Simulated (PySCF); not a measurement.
## Hs(77+): ionisation energy

Hs(77+) [Ar] 3d10 4s2 4p1 (2P) → Hs(78+) [Ar] 3d10 4s2 (1S), as a difference of total energies. Computed with PySCF 2.14 in an even-tempered Gaussian basis (17 s from 15 bohr⁻², ratio 2.5; 11 p from 19 bohr⁻², ratio 2.5; 7 d from 34 bohr⁻², ratio 2.5; 4 f from 87 bohr⁻², ratio 2.7; 4 g from 130 bohr⁻², ratio 2.7), with the non-relativistic Hamiltonian (point nucleus). Correlated levels: outer shells: [Ne] frozen; virtual orbitals above 40 to 60 times the deepest correlated orbital energy dropped. The calculations carry no spin-orbit coupling.

```tsv
method	ionisation energy (eV)
UHF	5963.3
LDA	5968.4
PBE	5967.8
PBE0	5967.0
r2SCAN	5966.1
r2SCAN0	5965.8
M06-2X	5965.5
MP2 (outer shells)	5964.2
SCS-MP2 (outer shells)	5964.0
```

A first-order spin-orbit estimate (lowest level to lowest level, LS coupling) adds 204.7 eV.

The gap to the reference is mostly relativistic.

First order in ζ underestimates the shift of j = l − 1/2 levels at high Z.

For comparison: 6950 ± 120 eV (theoretical estimate listed by NIST; NIST Atomic Spectra Database, ionization energies).
